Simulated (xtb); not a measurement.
Input for xtb:
```
$ xtb mol.xyz --gfn 2 --chrg 0 --uhf 3 --json

# file mol.xyz
12

C     -0.62667224     1.28621302     0.14329601
C     -0.01933799    -0.03669344     0.39344739
C      1.43057375    -0.11714234    -0.07366094
N     -0.79208577    -1.07592181    -0.32245454
H     -0.42635380     1.79297116    -0.78303827
H     -1.47513026     1.61073911     0.71632173
H     -0.08000978    -0.29774481     1.45626300
H      2.04796456     0.56417111     0.50512215
H      1.50318320     0.15377893    -1.12483008
H      1.80094900    -1.13067584     0.05145895
H     -0.77226340    -0.89055284    -1.32089195
H     -1.76112015    -1.06549754    -0.02171849
```

Q: What does this run give for the partial charges in atom order, total energy, dipole moment?

A: 
partial charges in atom order: C1 -0.08, C2 0.00, C3 -0.10, N4 -0.27, H5 0.06, H6 0.05, H7 0.06, H8 0.00, H9 0.04, H10 0.05, H11 0.11, H12 0.08
total energy: -12.8818 Eh
dipole moment: 0.83 D
